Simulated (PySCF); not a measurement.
These are B3LYP-D3(BJ)/def2-TZVP // B3LYP-D3(BJ)/def2-SVP (PySCF 2.14.0) values and carry that method's errors. Gas-phase values, no solvent. One relaxed conformer stands for a flexible species; it need not be the lowest. B3LYP has the VWN-RPA correlation part, as in Gaussian. Excitations are Tamm–Dancoff values on a coarser integration grid. The basis has no diffuse functions, so Rydberg states are missing or too high.

Reference species (SMILES): `C=C/C=C(/[SiH3])c1ccccc1` (C–C–C–C torsion -180°, Si–C–C–C torsion -89°) (neutral, multiplicity 1).

```
Property               Value
-------------------  -------
HOMO–LUMO gap        5.11 eV
T1 excitation (TDA)  2.99 eV
```

Changed species: `c1c(cccc1[SiH3])C(=C)C=C` (C–C–C–C torsion 171°, C–C–C–C torsion 126°).

Problem. Predict the effect on the HOMO–LUMO gap and T1 excitation (TDA).

Solution. the HOMO–LUMO gap rises by 0.03 eV, to 5.14 eV; the T1 excitation (TDA) increases by 0.09 eV, to 3.08 eV.
